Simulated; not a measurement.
Reactions of C₂H₇FOSi, SMILES `C[SiH2]C(O)F`.

Isolated molecules relaxed with PBE0-D4/def2-TZVP; ΔE leaves out vibrations. CBS: MP2 limit from def2 TZ/QZ plus the TZ coupled-cluster correction, frozen cores. This one scheme is used for every species. DFT in def2-TZVPP. Elements past krypton have def2 core potentials. For Br, W outer-core shells are correlated without core-valence functions, which leaves a few kJ/mol of doubt a bond. Scalar relativity is left out up to krypton. One conformer a species, not always the lowest.

```tsv
reaction	ωB97X-V (kcal/mol)	PBE-D4 (kcal/mol)	B2PLYP (kcal/mol)	MP2/CBS(def2) (kcal/mol)
`C[SiH2]C(O)F` + NH₃ → `N[SiH2]C(O)F` + CH₄	-14.2	-13.9	-14.8	-14.4
`C[SiH2]C(O)F` + HBr → `OC(F)[SiH2]Br` + CH₄	-22.7	-22.6	-23.3	-24.7
`C[SiH2]C(O)F` + BH₃ → `B[SiH2]C(O)F` + CH₄	2.7	0.2	2.9	4.6
`C[SiH2]C(O)F` + `[NH2][W](=[O])([OH])=[S]` → `C[O][W]([NH2])(=[O])=[S]` + `OC(F)[SiH3]`	20.4	20.9	20.1	22.5
`C[SiH2]C(O)F` + HCl → `C[SiH2]C(F)Cl` + H₂O	1.2	-0.3	0.8	-2.4
`C[SiH2]C(O)F` → `COC[SiH2]F`	-21.6	-19.2	-23.3	-24.2
`C[SiH2]C(O)F` + H₂S → `OC(F)[SiH2]S` + CH₄	-16.2	-18.3	-16.4	-17.5
`C[SiH2]C(O)F` + NH₃ → `C[SiH2]C(N)F` + H₂O	-3.4	-4.0	-3.4	-5.5
`C[SiH2]C(O)F` → `CC[SiH](O)F`	-83.2	-79.2	-86.5	-91.9
`C[SiH2]C(O)F` + silanol → `C[SiH2]O[SiH3]` + `OCF`	-32.2	-29.0	-33.9	-33.9
```

Give the CCSD(T)/CBS values in the same order. (An estimate is asked.)

Computed: -13.9, -23.3, 3.0, 21.5, -0.9, -23.2, -16.3, -4.6, -87.9, -33.1 kcal/mol.

Largest T1 diagnostic: 0.022, for `[NH2][W](=[O])([OH])=[S]`.

Wall-clock times of runs on species here (2 to 13 atoms): PBE-D4/def2-TZVPP single point (22 runs), 0.2 to 8 s each on 2 to 4 threads, plus one NVIDIA H100 GPU for one of the runs; CCSD(T)/def2-TZVPP single point (22 runs), 0.25 s to 3.8 min each on 2 to 4 threads, plus one NVIDIA H100 GPU for 2 of the runs. They ran on various AMD EPYC, Arm Neoverse and Intel Xeon processors (where recorded). Some hosts and some GPUs were shared, so the times are rough. The program was a development build.
